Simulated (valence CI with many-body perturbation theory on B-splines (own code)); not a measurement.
Values are calculated unless marked as measured or tabulated.
# Level structure of Lr XCIX

Method: configuration interaction combined with many-body perturbation theory (CI+MBPT): three valence electrons over a frozen Dirac-Fock core [He], a basis of 11 s, 11 p, 9 d, 7 f, 5 g, 2 h, 1 i functions for each j, with the one-electron correlation potential Σ1, the two-electron term Σ2, the three-electron term Σ3, Breit, model QED; selected CI, second order for the rest (own B-spline code, finite nucleus).

The last digits are not significant, and no measured levels were compared; by estimate large intervals hold to a few tenths of a per cent, small ones and those within an open d or f shell to about a per cent.

Levels 1 to 45 of 82, with energies above the lowest level, (2s^2 2p1/2) J=1/2. "Leading %" is the weight of the configuration and term that name the level; weights of strongly mixed levels are sums over their largest components and can fall short. In the jj column 3d3/2^4 stands for four electrons in 3d with j = 3/2.

```tsv
No.	Configuration	Term	J	E (eV)	Leading %	g	Second component	Leading jj
1	2s2 2p	2P°	1/2	0	100	0.553		2s^2 2p1/2 (100 %)
2	2s 2p2	4P	1/2	492	46	1.915	33 % 2s 2p2 2S	2s 2p1/2^2 (100 %)
3	2s2 2p	2P°	3/2	7246	99	1.260		2s^2 2p3/2 (99 %)
4	2s 2p2	4P	3/2	7587	89	1.572	8 % 2s 2p2 2D	2s 2p1/2 2p3/2 (100 %)
5	2s 2p2	2D	5/2	7627	66	1.249	34 % 2s 2p2 4P	2s 2p1/2 2p3/2 (100 %)
6	2s 2p2	2D	3/2	7756	60	0.938	40 % 2s 2p2 2P	2s 2p1/2 2p3/2 (100 %)
7	2s 2p2	2P	1/2	7759	67	1.275	33 % 2s 2p2 4P	2s 2p1/2 2p3/2 (100 %)
8	2p3	2P°	3/2	8253	50	1.264	27 % 2p3 2D°	2p1/2^2 2p3/2 (99 %)
9	2s 2p2	4P	5/2	14856	66	1.383	34 % 2s 2p2 2D	2s 2p3/2^2 (100 %)
10	2s 2p2	2S	1/2	15035	67	1.881	21 % 2s 2p2 4P	2s 2p3/2^2 (100 %)
11	2s 2p2	2P	3/2	15036	57	1.134	33 % 2s 2p2 2D	2s 2p3/2^2 (100 %)
12	2p3	4S°	3/2	15412	56	1.402	44 % 2p3 2D°	2p1/2 2p3/2^2 (100 %)
13	2p3	2D°	5/2	15428	100	1.119		2p1/2 2p3/2^2 (100 %)
14	2p3	2P°	1/2	15529	100	0.553		2p1/2 2p3/2^2 (100 %)
15	2p3	2P°	3/2	22743	50	1.256	28 % 2p3 2D°	2p3/2^3 (100 %)
16	2s2 3s	2S	1/2	24339	98	1.955		2s^2 3s (98 %)
17	2s2 3p	2P°	1/2	24489	97	0.627		2s^2 3p1/2 (97 %)
18	2s 2p 3s	4P°	1/2	24660	86	2.342	13 % 2s 2p 3s 2P°	2s 2p1/2 3s (99 %)
19	2s 2p 3s	4P°	3/2	24693	57	1.470	43 % 2s 2p 3s 2P°	2s 2p1/2 3s (100 %)
20	2s 2p 3s	2P°	1/2	24756	96	0.590		2s 2p1/2 3s (99 %)
21	2s 2p 3p	4D	1/2	24784	72	0.209	22 % 2s 2p 3p 2P	2s 2p1/2 3p1/2 (100 %)
22	2s 2p 3p	4D	3/2	24815	38	1.025	36 % 2s 2p 3p 2D	2s 2p1/2 3p1/2 (100 %)
23	2s 2p 3p	4P	1/2	24912	44	1.841	32 % 2s 2p 3p 2S	2s 2p1/2 3p1/2 (99 %)
24	2p2 3s	4P	1/2	25229	44	1.958	32 % 2p2 3s 2S	2p1/2^2 3s (98 %)
25	2p2 3p	2P°	1/2	25339	48	0.619	37 % 2p2 3p 4D°	2p1/2^2 3p1/2 (98 %)
26	2s2 3p	2P°	3/2	26631	99	1.301		2s^2 3p3/2 (99 %)
27	2s2 3d	2D	3/2	26714	98	0.768		2s^2 3d3/2 (98 %)
28	2s 2p 3p	4P	3/2	26951	32	1.376	26 % 2s 2p 3p 4D	2s 2p1/2 3p3/2 (100 %)
29	2s 2p 3p	2D	5/2	26987	43	1.272	40 % 2s 2p 3p 4D	2s 2p1/2 3p3/2 (100 %)
30	2s 2p 3p	2D	3/2	26997	42	1.206	26 % 2s 2p 3p 2P	2s 2p1/2 3p3/2 (100 %)
31	2s 2p 3p	2P	1/2	27002	45	1.349	22 % 2s 2p 3p 2S	2s 2p1/2 3p3/2 (100 %)
32	2s 2p 3d	4F°	3/2	27020	66	0.583	15 % 2s 2p 3d 2D°	2s 2p1/2 3d3/2 (100 %)
33	2s 2p 3d	2F°	5/2	27056	39	0.954	35 % 2s 2p 3d 4F°	2s 2p1/2 3d3/2 (100 %)
34	2s 2p 3d	2P°	3/2	27076	30	1.079	26 % 2s 2p 3d 2D°	2s 2p1/2 3d3/2 (100 %)
35	2s 2p 3d	4D°	1/2	27082	51	0.459	43 % 2s 2p 3d 2P°	2s 2p1/2 3d3/2 (100 %)
36	2s2 3d	2D	5/2	27198	98	1.171		2s^2 3d5/2 (98 %)
37	2p2 3p	2P°	3/2	27497	34	1.286	17 % 2p2 3p 4D°	2p1/2^2 3p3/2 (91 %)
38	2s 2p 3d	4P°	5/2	27509	32	1.280	31 % 2s 2p 3d 4D°	2s 2p1/2 3d5/2 (100 %)
39	2s 2p 3d	2F°	7/2	27544	43	1.187	34 % 2s 2p 3d 4F°	2s 2p1/2 3d5/2 (100 %)
40	2s 2p 3d	2F°	5/2	27560	43	1.064	28 % 2s 2p 3d 2D°	2s 2p1/2 3d5/2 (100 %)
41	2p2 3d	2D	3/2	27566	44	0.766	31 % 2p2 3d 4F	2p1/2^2 3d3/2 (99 %)
42	2s 2p 3d	2P°	3/2	27571	36	1.157	27 % 2s 2p 3d 2D°	2s 2p1/2 3d5/2 (92 %)
43	2p2 3d	2D	5/2	28057	38	1.171	17 % 2p2 3d 4D	2p1/2^2 3d5/2 (99 %)
44	2s 2p 3s	4P°	5/2	31935	100	1.525		2s 2p3/2 3s (100 %)
45	2s 2p 3s	2P°	3/2	31984	73	1.348	26 % 2s 2p 3s 4P°	2s 2p3/2 3s (100 %)
```

The ionisation energy to 2s2 1S_0 of the next ion comes out as 42271 eV (NIST: 42300 ± 500 eV (theoretical)). All 82 levels together are meant to be complete up to 33951 eV.

Run time: the calculation behind this needed 1.8 min (wall time) on one thread of Arm Neoverse V1. The host was shared with other jobs.
